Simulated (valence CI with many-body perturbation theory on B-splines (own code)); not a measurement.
**E1 line list for Mt27+**

Method: configuration interaction combined with many-body perturbation theory (CI+MBPT): four valence electrons over a frozen Dirac-Fock core [Xe] 4f14 5d10, radial functions for each j: 7 s, 7 p, 7 d, 7 f, 4 g, 2 h, with the one-electron correlation potential Σ1 (screened to all orders), the two-electron term Σ2, the three-electron term Σ3, Breit, model QED; selected single and double excitations, second order for the rest, scaled by the run's own slope (own B-spline code, finite nucleus).

No measured spectrum was set against this ion. As an estimate, large intervals hold to a few tenths of a per cent, small ones and those within an open d or f shell to about a per cent. The start configuration was taken from a lighter ion of the sequence.

Lines 51 to 100 of 554 in falling wavelength, among levels below 33.364 eV, chosen from the strongest by gf and those to the six lowest levels. Wavelengths and rates use the calculated energies. Electric multipoles are in the length gauge, E1 and E2 with the static RPA response of the core. Weak lines are less certain than strong ones. Lines between different terms over intervals too small for the method are left out, as are lines whose strength nearly cancels. Where a level lies close to another of its J and parity, the split of strength between their lines is uncertain. The highest levels of a list are the least certain.

Levels are named by their leading jj configuration (3d3/2^4 stands for four electrons in 3d with j = 3/2), which in mixed levels can hold well under half, so a name can repeat and another be missing. Letters in brackets count levels of one name in rising energy.

| λ vac (Å) | Upper | Lower | A (s⁻¹) | log gf | Branch % |
| --- | --- | --- | --- | --- | --- |
| 3400 | (5f5/2 5f7/2^2 6s) J=8 [b] | (5f5/2^2 5f7/2^2) J=8 [b] | 2.36e+03 | -4.16 | 12.2 |
| 3374 | (5f5/2^2 5f7/2^2) J=4 [g] | (5f5/2 5f7/2^2 6s) J=3 [e] | 2.51e+03 | -4.41 | 0.4 |
| 3334 | (5f5/2^2 5f7/2 6s) J=3 [d] | (5f5/2^3 5f7/2) J=3 [a] | 7.55e+03 | -4.06 | 31.6 |
| 3296 | (5f5/2 5f7/2^3) J=8 [a] | (5f5/2 5f7/2^2 6s) J=7 [b] | 2.59e+03 | -4.14 | 9.8 |
| 3289 | (5f5/2^2 5f7/2^2) J=5 [e] | (5f5/2 5f7/2^2 6s) J=6 [c] | 3.43e+03 | -4.21 | 0.9 |
| 3272 | (5f5/2 5f7/2^2 6s) J=8 [b] | (5f5/2^2 5f7/2^2) J=9 | 3.27e+03 | -4.05 | 16.9 |
| 3239 | (5f7/2^2 6s^2) J=4 | (5f5/2 5f7/2^2 6s) J=5 [a] | 2.69e+03 | -4.42 | 2.4 |
| 3117 | (5f7/2^3 6s) J=3 [b] | (5f5/2 5f7/2^3) J=2 [c] | 4.33e+03 | -4.36 | 0.6 |
| 3012 | (5f5/2 5f7/2^2 6s) J=3 [d] | (5f5/2^2 5f7/2^2) J=4 [c] | 1.09e+04 | -3.98 | 4.4 |
| 2932 | (5f5/2 5f7/2^3) J=5 [d] | (5f7/2^3 6s) J=4 [a] | 2.78e+03 | -4.40 | 0.3 |
| 2923 | (5f5/2^3 5f7/2) J=1 [a] | (5f5/2^3 6s) J=2 [a] | 6.65e+02 | -5.59 | 21.4 |
| 2916 | (5f5/2^2 5f7/2 6s) J=2 [d] | (5f5/2^3 5f7/2) J=2 [a] | 5.23e+03 | -4.48 | 7.1 |
| 2891 | (5f5/2 5f7/2^2 6s) J=5 [d] | (5f5/2^2 5f7/2^2) J=5 [a] | 1.91e+03 | -4.58 | 2.5 |
| 2879 | (5f5/2 5f7/2^3) J=5 [b] | (5f5/2 5f7/2^2 6s) J=4 [e] | 2.49e+03 | -4.47 | 0.8 |
| 2867 | (5f5/2^2 5f7/2^2) J=3 [d] | (5f5/2 5f7/2^2 6s) J=4 [a] | 4.78e+03 | -4.38 | 4.9 |
| 2854 | (5f7/2^3 6s) J=2 [b] | (5f5/2 5f7/2^3) J=3 [b] | 1.16e+04 | -4.15 | 2.1 |
| 2853 | (5f5/2 5f7/2^3) J=3 [a] | (5f5/2^2 5f7/2 6s) J=3 [e] | 4.63e+03 | -4.40 | 5.7 |
| 2814 | (5f5/2^2 5f7/2 6s) J=2 [d] | (5f5/2^3 5f7/2) J=3 [a] | 5.10e+03 | -4.52 | 6.9 |
| 2745 | (5f5/2 5f7/2^2 6s) J=2 [b] | (5f5/2 5f7/2 6s^2) J=2 | 4.64e+03 | -4.58 | 3.1 |
| 2742 | (5f7/2^3 6s) J=5 [a] | (5f7/2^2 6s^2) J=4 | 2.38e+03 | -4.53 | 2.6 |
| 2709 | (5f5/2 5f7/2^3) J=7 [b] | (5f5/2 5f7/2^2 6s) J=6 [d] | 2.97e+03 | -4.31 | 4.6 |
| 2683 | (5f5/2 5f7/2^3) J=5 [d] | (5f7/2^3 6s) J=6 | 3.04e+03 | -4.44 | 0.4 |
| 2682 | (5f7/2^3 6s) J=3 [c] | (5f5/2^2 5f7/2^2) J=4 [g] | 5.95e+03 | -4.35 | 0.6 |
| 2666 | (5f7/2^4) J=2 | (5f5/2 5f7/2^2 6s) J=2 [e] | 4.74e+03 | -4.60 | 0.9 |
| 2664 | (5f5/2^3 5f7/2) J=3 [c] | (5f5/2^2 5f7/2 6s) J=3 [b] | 4.99e+03 | -4.43 | 11.5 |
| 2631 | (5f5/2^2 5f7/2^2) J=8 [c] | (5f5/2 5f7/2^2 6s) J=8 [a] | 4.38e+03 | -4.11 | 12.1 |
| 2626 | (5f5/2 5f7/2^2 6s) J=4 [e] | (5f5/2^2 5f7/2^2) J=4 [b] | 6.53e+03 | -4.22 | 5.7 |
| 2617 | (5f5/2 5f7/2^2 6s) J=3 [c] | (5f5/2^2 5f7/2^2) J=3 [a] | 4.11e+03 | -4.53 | 4.2 |
| 2616 | (5f7/2^4) J=5 | (5f7/2^3 6s) J=5 [b] | 5.28e+03 | -4.22 | 0.7 |
| 2613 | (5f5/2^2 5f7/2^2) J=5 [e] | (5f5/2 5f7/2^2 6s) J=4 [c] | 4.08e+03 | -4.34 | 1.1 |
| 2605 | (5f5/2 5f7/2^2 6s) J=4 [f] | (5f5/2^2 5f7/2^2) J=3 [b] | 3.88e+03 | -4.45 | 2.1 |
| 2595 | (5f5/2 5f7/2^3) J=8 [b] | (5f7/2^3 6s) J=8 | 1.43e+04 | -3.61 | 14.6 |
| 2586 | (5f5/2 5f7/2^2 6s) J=5 [e] | (5f5/2^2 5f7/2^2) J=5 [b] | 2.57e+03 | -4.55 | 2.0 |
| 2585 | (5f7/2^3 6s) J=6 | (5f7/2^2 6s^2) J=6 | 2.57e+03 | -4.48 | 3.9 |
| 2557 | (5f5/2^2 5f7/2^2) J=8 [b] | (5f5/2^2 5f7/2 6s) J=7 [b] | 3.08e+03 | -4.29 | 52.5 |
| 2555 | (5f5/2^2 6s^2) J=4 | (5f5/2^3 6s) J=4 | 2.02e+03 | -4.75 | 91.1 |
| 2532 | (5f5/2^3 5f7/2) J=5 [a] | (5f5/2^3 6s) J=5 | 3.39e+02 | -5.45 | 10.2 |
| 2503 | (5f5/2 5f7/2 6s^2) J=4 | (5f5/2^2 5f7/2 6s) J=5 [a] | 3.06e+03 | -4.59 | 7.3 |
| 2498 | (5f5/2 5f7/2^2 6s) J=5 [b] | (5f5/2^3 5f7/2) J=4 [b] | 4.28e+03 | -4.36 | 8.9 |
| 2491 | (5f5/2 5f7/2^3) J=3 [b] | (5f5/2 5f7/2^2 6s) J=2 [d] | 7.40e+03 | -4.32 | 2.3 |
| 2487 | (5f5/2^3 5f7/2) J=3 [a] | (5f5/2^3 6s) J=2 [a] | 5.85e+02 | -5.42 | 28.8 |
| 2474 | (5f5/2^3 5f7/2) J=3 [c] | (5f5/2^2 5f7/2 6s) J=4 [b] | 1.53e+04 | -4.01 | 35.2 |
| 2445 | (5f7/2^3 6s) J=6 | (5f5/2^2 5f7/2^2) J=5 [d] | 3.09e+03 | -4.44 | 4.7 |
| 2445 | (5f5/2^2 5f7/2 6s) J=1 [c] | (5f5/2^3 5f7/2) J=1 [a] | 1.08e+04 | -4.54 | 4.8 |
| 2431 | (5f5/2 5f7/2^2 6s) J=5 [e] | (5f5/2^2 5f7/2^2) J=4 [b] | 6.09e+03 | -4.23 | 4.7 |
| 2412 | (5f5/2^3 5f7/2) J=2 [a] | (5f5/2^3 6s) J=2 [a] | 8.10e+02 | -5.45 | 9.6 |
| 2406 | (5f5/2^3 5f7/2) J=4 [c] | (5f5/2^2 5f7/2 6s) J=5 [b] | 8.69e+03 | -4.17 | 26.8 |
| 2378 | (5f7/2^3 6s) J=5 [a] | (5f5/2^2 5f7/2^2) J=4 [d] | 3.20e+03 | -4.53 | 3.5 |
| 2373 | (5f5/2^2 5f7/2^2) J=7 [c] | (5f5/2 5f7/2^2 6s) J=8 [a] | 5.18e+03 | -4.18 | 5.2 |
| 2348 | (5f5/2 5f7/2^2 6s) J=7 [c] | (5f5/2^3 5f7/2) J=6 [b] | 1.10e+04 | -3.87 | 32.8 |

Run time: the calculation behind this needed 4.1 min on one thread of Intel Xeon at 2.3 GHz. The host was shared, so the time is rough.
